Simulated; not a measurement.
The numbers below are computed, except where a source is named.
Ra0.25+, configuration [Ar] 3d9.75 4s2 4p6 4d10 4f14 5s2 5p6 5d10 6s2 6p6 7s2 (fractional occupations, a model configuration). Code: a radial shooting solver on a logarithmic mesh with Libxc functionals. Model: Dirac Kohn-Sham, LDA (Slater exchange, Perdew-Wang correlation), spin-unpolarised, spherical densities, finite nucleus; open shells are shared between the two j in proportion to 2j + 1; Fermi nuclear charge, rms radius 5.7211 fm.

Unscreened Slater integrals over Kohn-Sham orbitals (cm^-1). Large and small components are both included.

F0(7s1/2,7s1/2): 44430
F0(7s1/2,6p3/2): 54304
G1(7s1/2,6p3/2): 6326.1
F0(7s1/2,6p1/2): 55113
G1(7s1/2,6p1/2): 3886.0
F0(7s1/2,6s1/2): 55821
G0(7s1/2,6s1/2): 2221.4
F0(6p3/2,6p3/2): 92421
F2(6p3/2,6p3/2): 50256
F0(6p3/2,6p1/2): 97858
G2(6p3/2,6p1/2): 50821
F0(6p3/2,6s1/2): 102610
G1(6p3/2,6s1/2): 60741
F0(6p1/2,6p1/2): 104790
F0(6p1/2,6s1/2): 111070
G1(6p1/2,6s1/2): 75567
F0(6s1/2,6s1/2): 118960

The calculation behind this took 0.24 s of wall time on one thread (processor not recorded).
